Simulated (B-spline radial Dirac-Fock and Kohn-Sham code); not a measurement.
## Elastic scattering of 51.8 keV electrons by the Fm atom

Calculated with a B-spline atomic structure program, using relativistic (Dirac) partial waves in the static field of the Dirac-Fock atom with Furness-McCarthy exchange, without polarisation or absorption potentials.

| θ (°) | dσ/dΩ (a₀²/sr) | Sherman function |
| --- | --- | --- |
| 5 | 6.74 | 0.000 |
| 10 | 0.798 | 0.000 |
| 15 | 0.221 | -0.003 |
| 20 | 0.0912 | -0.007 |
| 25 | 0.0442 | -0.008 |
| 30 | 0.0238 | -0.001 |
| 35 | 0.0140 | 0.017 |
| 40 | 0.00878 | 0.048 |
| 45 | 0.00585 | 0.085 |
| 50 | 0.00410 | 0.123 |
| 55 | 0.00302 | 0.150 |
| 60 | 0.00231 | 0.159 |
| 65 | 0.00184 | 0.143 |
| 70 | 0.00152 | 0.101 |
| 75 | 0.00129 | 0.034 |
| 80 | 0.00113 | -0.050 |
| 85 | 0.00101 | -0.144 |
| 90 | 0.000927 | -0.240 |
| 95 | 0.000864 | -0.329 |
| 100 | 0.000819 | -0.406 |
| 105 | 0.000787 | -0.467 |
| 110 | 0.000765 | -0.511 |
| 115 | 0.000750 | -0.535 |
| 120 | 0.000742 | -0.543 |
| 125 | 0.000738 | -0.536 |
| 130 | 0.000738 | -0.516 |
| 135 | 0.000739 | -0.485 |
| 140 | 0.000743 | -0.446 |
| 145 | 0.000747 | -0.401 |
| 150 | 0.000752 | -0.350 |
| 155 | 0.000756 | -0.296 |
| 160 | 0.000760 | -0.239 |
| 165 | 0.000764 | -0.181 |
| 170 | 0.000766 | -0.121 |
| 175 | 0.000768 | -0.061 |

The total elastic cross section is 1.55 a₀², the first transport cross section 0.0205 a₀² and the second, weighted with (3/2) sin²θ, 0.0393 a₀². The mean deflection is ⟨1 − cos θ⟩ = 0.0133, and 0.31 % of the collisions scatter beyond 90°.

On this grid of angles the cross section has a minimum near 130°.
